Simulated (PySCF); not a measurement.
## Excitation energy of Cf²⁺ by level of theory

Cf²⁺ [Rn] 5f10 (high-spin determinant) → Cf²⁺ [Rn] 5f9 7s1 (high-spin determinant), as a difference of total energies. Calculation: PySCF 2.14, in cc-pVDZ-X2C (9s8p6d4f1g, 100 functions); scalar relativity by spin-free X2C-1e. Correlated levels: valence: [Xe] 4f14 5d10 frozen; valence and next inner shell: [Kr] 4d10 4f14 frozen. The calculations carry no spin-orbit coupling.

| method | excitation energy (eV) |
| --- | --- |
| UHF | 1.011 |
| LDA | 3.635 |
| PBE | 3.622 |
| PBE0 | 3.238 |
| r2SCAN | 3.673 |
| MP2 (valence) | 2.987 |
| SCS-MP2 (valence) | 3.089 |
| MP2 (valence and next inner shell) | 2.897 |
| SCS-MP2 (valence and next inner shell) | 2.901 |

Question: How much does correlation contribute at MP2 (valence and next inner shell)?

Answer: 2.897 − (1.011) = 1.886 eV, measured against UHF.

A first-order spin-orbit estimate (lowest level to lowest level, LS coupling) adds 0.155 eV.

The basis was made for the ground configuration and has no added diffuse functions, so the excitation energy can come out too high.

One determinant can mix LS terms or lose the atom's symmetry, so its energy needn't be that of a pure term.
